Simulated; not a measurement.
Reactions of C₃H₄OZn, SMILES `C#C[O][Zn][CH3]`.

Isolated molecules relaxed with PBE0-D4/def2-TZVP; ΔE leaves out vibrations. CCSD(T)/CBS is the MP2 limit (def2-TZVPP, def2-QZVPP) plus CCSD(T) − MP2 in def2-TZVPP, frozen cores. This one scheme is used for every species, atoms too. Functionals use def2-TZVPP. Open shells (•) are unrestricted, without spin–orbit coupling. Spin–orbit coupling would lower the free atoms: a little for C, O. For Ge, Se outer-core shells are correlated without core-valence functions, so the limit isn't a true one: a few kJ/mol of doubt a bond, and 10 to 20 or more in all where bonds break to atoms. Scalar relativity is left out up to krypton. One conformer a species, not always the lowest. Close contacts that the SMILES don't draw, and that count in the energies: Cl···Zn 2.90 Å in `[CH3][Zn][S][Si](Cl)(Cl)Cl`.

```
                                                                         reaction  MP2/CBS(def2) (kJ/mol)  PBE-D4 (kJ/mol)  CCSD(T)/CBS(def2) (kJ/mol)
`C#C[O][Zn][CH3]` + `[CH3][GeH2][CH2]S` → `[CH3][Zn][CH2]S` + `C#C[O][GeH2][CH3]`                      39               35                          42
           `C#C[O][Zn][CH3]` + `FC(F)(F)[SeH]` → `[CH3][Zn][Se]C(F)(F)F` + `C#CO`                     -40              -36                         -39
                             `C#C[O][Zn][CH3]` + CH₃OH → `C[O][Zn][CH3]` + `C#CO`                      46               43                          46
                                 `C#C[O][Zn][CH3]` → 3 C• + 4 H• + O• + Zn (atom)                    3512             3516                        3397
         `C#C[O][Zn][CH3]` + `F[SiH2]C(F)S` → `[CH3][Zn][CH](F)S` + `C#CO[SiH2]F`                     -12               -4                          -9
                                `C#C[O][Zn][CH3]` + H–F → `[CH3][Zn][F]` + `C#CO`                       2               -6                          -1
                          `C#C[O][Zn][CH3]` + `CCl` → `[CH3][Zn][CH2]Cl` + `C#CO`                     106               98                         105
`C#C[O][Zn][CH3]` + `F[SiH2][CH2][AlH2]` → `[CH3][Zn][CH2][AlH2]` + `C#CO[SiH2]F`                     -12               -2                          -8
    `C#C[O][Zn][CH3]` + `S[Si](Cl)(Cl)Cl` → `[CH3][Zn][S][Si](Cl)(Cl)Cl` + `C#CO`                     -49              -44                         -46
                            `C#C[O][Zn][CH3]` + `CF` → `[CH3][Zn][CH2]F` + `C#CO`                     127              112                         125
```

Largest T1 diagnostic: 0.017, for Zn (atom).

Wall-clock times of runs on species here (2 to 12 atoms): PBE-D4/def2-TZVPP single point (22 runs), 0.2 to 14 s each on 2 to 4 threads, plus one NVIDIA H100 GPU for one of the runs; PBE0-D4/def2-TZVP relaxation (22 runs), 0.76 s to 3.2 min each on 2 to 4 threads, plus one NVIDIA H100 GPU for 5 of the runs; CCSD(T)/def2-QZVPP single point (5 runs), 0.75 to 87 s each on 2 to 4 threads; CCSD(T)/def2-TZVPP single point (12 runs), 0.25 s to 4 min each on 2 to 4 threads. They ran on various AMD EPYC, Arm Neoverse and Intel Xeon processors (where recorded). Some hosts and some GPUs were shared, and the program was a development build.
